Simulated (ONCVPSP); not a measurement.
## Pseudopotential generation for Ir: ONCV, PW91, scalar-relativistic.

ONCVPSP 4.0.1 input, shortened (lines: element, Z, core and valence counts, functional; n l f; lmax; l rc ep ncon nbas qcut; lloc lpopt rc5 dvloc0; l nproj debl; icmod fcfact rcfact), PW91, scalar-relativistic:

```
  Ir 77.00   11    3  -109134      upf
    1    0    2.00
    2    0    2.00
    2    1    6.00
    3    0    2.00
    3    1    6.00
    3    2   10.00
    4    0    2.00
    4    1    6.00
    4    2   10.00
    4    3   14.00
    5    0    2.00
    5    1    6.00
    5    2    7.00
    6    0    1.00
    3
    0    1.75    0.00    4    9    3.40
    1    1.75    0.00    4    7    7.10
    2    2.00    0.00    3    8    8.30
    3    1.60    0.37    3    6    8.10
    3    5    1.60    0.00
    0    2    2.70
    1    3    3.90
    2    2    3.00
    3    0    2.70
    3    3.75    1.20
```

(1) Does this generation succeed?

Answers

(1) No. ONCVPSP 4.0.1 stopped with "optimize: ERROR ps0norm > uunorm, code will stop": the continuity conditions at rc already need more norm inside rc than the all-electron wave has, so norm conservation cannot be met. It happened in the s channel.

Timing: the ONCVPSP run behind this lasted 0.46 s of wall time on one thread (processor not recorded).
